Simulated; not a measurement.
All-electron calculation, scalar-relativistic Kohn-Sham, LDA (Slater exchange, Perdew-Wang correlation), spin-polarised, spherical densities, finite nucleus; open shells are filled with parallel spins first (spin-orbit coupling, left out, can overturn this in heavy ions); Fermi nuclear charge, rms radius of each element as measured or else 0.836 A^(1/3) + 0.57 fm. Program: a radial shooting solver on a logarithmic mesh with Libxc functionals. Response by self-consistent Sternheimer equations with the Hartree and adiabatic LDA kernel, the relativistic mass of each level held fixed and spin-orbit coupling left out. For heavy and open-shell atoms this level of theory can miss by tens of per cent. Estimate the static dipole polarisabilities of At ([Hg] 6p5) and Sc+ ([Ar] 3d1 4s1) and the C6 coefficients of the three pairs.

Answer. alpha = 41.44 and 52.78 bohr^3; C6 = 513.6 (At-At), 391.7 (At-Sc+), 344.9 (Sc+-Sc+) hartree bohr^6.

Of two timed runs behind this, the shorter needed 1.2 s of wall time and the longer 3.9 s, on one thread (processor not recorded).
